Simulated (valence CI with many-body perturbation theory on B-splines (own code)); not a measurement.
**E1 line list for Cm82+**

Computed by relativistic CI+MBPT: four valence electrons over a frozen Dirac-Fock core [Ne], a basis of 11 s, 11 p, 9 d, 7 f, 5 g, 2 h, 1 i functions for each j, with the one-electron correlation potential Σ1 (screened to all orders), the two-electron term Σ2, the three-electron term Σ3, Breit, model QED; selected single and double excitations, second order for the rest (own B-spline code, finite nucleus).

The last digits are not significant, and no measured levels were compared; by estimate large intervals hold to a few tenths of a per cent, small ones and those within an open d or f shell to about a per cent.

Lines 1 to 50 of 279 in falling wavelength, among levels below 28996 × 10³ cm⁻¹, chosen from the strongest by gf and those to the six lowest levels. Wavelengths and rates use the calculated energies. Electric multipoles are in the length gauge, E1 and E2 with the static RPA response of the core. Weak lines are less certain than strong ones. Lines between different terms over intervals too small for the method are left out, as are lines whose strength nearly cancels. The highest levels of a list are the least certain.

Levels are named by their leading jj configuration (3d3/2^4 stands for four electrons in 3d with j = 3/2), which in mixed levels can hold well under half, so a name can repeat and another be missing. Letters in brackets count levels of one name in rising energy.

| λ vac (nm) | Upper | Lower | A (s⁻¹) | log gf | Branch % |
| --- | --- | --- | --- | --- | --- |
| 6.462 | (3p1/2^2 3p3/2 3d3/2) J=3 | (3s^2 3d3/2^2) J=2 | 9.29e+09 | -1.39 | 0.0 |
| 5.899 | (3s 3p1/2^2 3d3/2) J=2 | (3s^2 3p1/2 3d3/2) J=1 | 1.34e+10 | -1.46 | 11.6 |
| 5.614 | (3s 3p1/2 3p3/2 3d3/2) J=4 | (3s^2 3p3/2 3d3/2) J=3 | 2.13e+10 | -1.04 | 18.3 |
| 5.510 | (3s 3p1/2 3d3/2^2) J=3 | (3s 3p1/2 3p3/2 3d3/2) J=2 [d] | 1.44e+10 | -1.34 | 0.6 |
| 5.197 | (3s 3p1/2 3p3/2 3d5/2) J=4 [b] | (3s^2 3p3/2 3d5/2) J=3 | 1.35e+10 | -1.31 | 0.5 |
| 5.026 | (3s 3p1/2 3d3/2^2) J=2 [c] | (3s^2 3d3/2^2) J=2 | 2.21e+10 | -1.38 | 0.0 |
| 4.982 | (3s 3p1/2 3p3/2 3d3/2) J=1 [c] | (3s^2 3p3/2 3d3/2) J=1 | 2.80e+10 | -1.50 | 0.1 |
| 4.970 | (3s 3p1/2 3p3/2 3d5/2) J=5 | (3s^2 3p3/2 3d5/2) J=4 | 4.29e+10 | -0.76 | 98.1 |
| 4.929 | (3s 3p1/2 3p3/2^2) J=3 | (3s^2 3p3/2^2) J=2 | 3.34e+10 | -1.07 | 0.9 |
| 4.924 | (3s 3p1/2 3p3/2 3d3/2) J=3 [a] | (3s 3p1/2 3p3/2^2) J=2 [b] | 1.21e+10 | -1.51 | 1.5 |
| 4.916 | (3s 3p1/2^2 3p3/2) J=2 | (3s^2 3p1/2 3p3/2) J=2 | 2.67e+10 | -1.32 | 43.1 |
| 4.854 | (3s 3p1/2 3p3/2 3d5/2) J=4 [c] | (3s^2 3p3/2 3d5/2) J=3 | 3.05e+10 | -1.01 | 0.3 |
| 4.784 | (3s 3p1/2 3p3/2 3d5/2) J=3 [b] | (3s^2 3p3/2 3d5/2) J=2 | 4.14e+10 | -1.00 | 1.1 |
| 4.763 | (3s 3p1/2 3p3/2 3d5/2) J=2 [c] | (3s^2 3p3/2 3d5/2) J=1 | 2.63e+10 | -1.35 | 0.4 |
| 4.749 | (3s 3p1/2 3p3/2 3d5/2) J=1 [c] | (3s^2 3p3/2 3d5/2) J=1 | 4.27e+10 | -1.36 | 1.1 |
| 4.747 | (3s 3p1/2^2 3d5/2) J=3 | (3s^2 3p1/2 3d5/2) J=3 | 3.68e+10 | -1.06 | 3.4 |
| 4.731 | (3s 3p1/2 3d3/2^2) J=3 | (3s 3p1/2 3p3/2 3d3/2) J=3 [c] | 2.56e+10 | -1.22 | 1.1 |
| 4.731 | (3s 3p1/2 3p3/2 3d3/2) J=3 [c] | (3s^2 3p3/2 3d3/2) J=3 | 4.62e+10 | -0.96 | 0.2 |
| 4.695 | (3s 3p1/2^2 3p3/2) J=2 | (3s^2 3p1/2 3p3/2) J=1 | 3.52e+10 | -1.24 | 56.8 |
| 4.687 | (3s 3p1/2^2 3d5/2) J=3 | (3s^2 3p1/2 3d5/2) J=2 | 5.80e+10 | -0.87 | 5.4 |
| 4.673 | (3p1/2^2 3p3/2 3d3/2) J=1 | (3s 3p1/2 3p3/2 3d3/2) J=1 [c] | 4.65e+10 | -1.34 | 0.6 |
| 4.598 | (3p1/2^2 3p3/2^2) J=2 | (3s 3p1/2 3p3/2^2) J=1 [a] | 2.84e+10 | -1.35 | 0.3 |
| 4.586 | (3s 3p1/2 3p3/2 3d5/2) J=2 [b] | (3s^2 3p3/2 3d5/2) J=2 | 3.81e+10 | -1.22 | 0.6 |
| 4.578 | (3s 3p1/2^2 3d3/2) J=1 | (3s^2 3p1/2 3d3/2) J=2 | 7.28e+10 | -1.16 | 62.4 |
| 4.537 | (3s 3p1/2 3d3/2^2) J=2 [b] | (3s 3p1/2 3p3/2 3d3/2) J=3 [b] | 2.93e+10 | -1.35 | 0.3 |
| 4.527 | (3p1/2^2 3p3/2^2) J=2 | (3s 3p1/2 3p3/2^2) J=2 [b] | 3.59e+10 | -1.26 | 0.4 |
| 4.488 | (3s 3p1/2 3p3/2 3d5/2) J=2 [c] | (3s^2 3p3/2 3d5/2) J=3 | 3.78e+10 | -1.24 | 0.6 |
| 4.486 | (3s 3p1/2 3p3/2 3d5/2) J=2 [d] | (3s^2 3p3/2 3d5/2) J=1 | 3.31e+10 | -1.30 | 0.1 |
| 4.471 | (3s 3p1/2 3p3/2 3d5/2) J=3 [d] | (3s^2 3p3/2 3d5/2) J=3 | 4.52e+10 | -1.02 | 0.2 |
| 4.444 | (3p1/2^2 3p3/2 3d3/2) J=3 | (3s 3p1/2 3p3/2 3d3/2) J=2 [c] | 2.07e+10 | -1.37 | 0.1 |
| 4.422 | (3s 3p1/2 3p3/2 3d5/2) J=4 [b] | (3s^2 3p3/2 3d5/2) J=4 | 2.16e+10 | -1.24 | 0.9 |
| 4.420 | (3s 3p1/2 3p3/2^2) J=2 [b] | (3s^2 3p3/2^2) J=2 | 5.32e+10 | -1.11 | 0.5 |
| 4.406 | (3s 3p1/2^2 3d3/2) J=1 | (3s 3p1/2^2 3p3/2) J=1 | 2.99e+10 | -1.58 | 25.6 |
| 4.405 | (3s 3p1/2^2 3d5/2) J=2 | (3s^2 3p1/2 3d5/2) J=3 | 8.26e+10 | -0.92 | 7.3 |
| 4.400 | (3s 3p1/2^2 3d3/2) J=2 | (3s^2 3p1/2 3d3/2) J=2 | 6.10e+10 | -1.05 | 52.9 |
| 4.367 | (3s 3p1/2^2 3p3/2) J=1 | (3s^2 3p1/2 3p3/2) J=2 | 8.08e+10 | -1.16 | 1.6 |
| 4.356 | (3p1/2^2 3p3/2 3d3/2) J=3 | (3s 3p1/2 3p3/2 3d3/2) J=3 [c] | 3.97e+10 | -1.10 | 0.2 |
| 4.355 | (3s 3p1/2 3p3/2^2) J=1 [a] | (3s^2 3p3/2^2) J=2 | 4.44e+10 | -1.42 | 0.5 |
| 4.353 | (3s 3p1/2^2 3d5/2) J=2 | (3s^2 3p1/2 3d5/2) J=2 | 2.12e+10 | -1.52 | 1.9 |
| 4.334 | (3s 3p1/2 3d3/2^2) J=3 | (3s 3p1/2 3p3/2 3d3/2) J=2 [b] | 1.65e+10 | -1.49 | 0.7 |
| 4.326 | (3s 3p1/2 3d3/2^2) J=2 [b] | (3s 3p1/2 3p3/2 3d3/2) J=2 [b] | 5.55e+10 | -1.11 | 0.5 |
| 4.317 | (3s 3p1/2 3p3/2 3d3/2) J=1 [d] | (3s^2 3p3/2 3d3/2) J=2 | 3.88e+10 | -1.49 | 0.1 |
| 4.313 | (3s 3p1/2 3d3/2^2) J=1 [a] | (3s 3p1/2 3p3/2 3d3/2) J=2 [d] | 3.77e+10 | -1.50 | 0.1 |
| 4.295 | (3p1/2^2 3p3/2 3d3/2) J=1 | (3p1/2^2 3p3/2^2) J=0 | 3.84e+10 | -1.50 | 0.5 |
| 4.261 | (3p1/2^2 3p3/2 3d3/2) J=1 | (3s 3p1/2 3p3/2 3d3/2) J=2 [b] | 3.89e+10 | -1.50 | 0.5 |
| 4.248 | (3p1/2^2 3p3/2^2) J=0 | (3s 3p1/2 3p3/2^2) J=1 [a] | 1.62e+11 | -1.36 | 1.5 |
| 4.241 | (3s 3p1/2 3p3/2 3d5/2) J=2 [d] | (3s^2 3p3/2 3d5/2) J=3 | 2.76e+10 | -1.43 | 0.1 |
| 4.241 | (3s 3p1/2^2 3d3/2) J=2 | (3s 3p1/2^2 3p3/2) J=1 | 2.12e+10 | -1.54 | 18.4 |
| 4.222 | (3s 3p1/2 3p3/2 3d3/2) J=2 [b] | (3s 3p1/2 3p3/2^2) J=2 [b] | 4.88e+10 | -1.19 | 0.4 |
| 4.220 | (3s 3p1/2 3p3/2 3d5/2) J=3 [c] | (3s^2 3p3/2 3d5/2) J=4 | 6.48e+10 | -0.92 | 0.4 |

Time and hardware: the run behind this needed 3.8 min of wall time on one thread of Arm Neoverse V1. The host was shared with other jobs, which can slow a run.
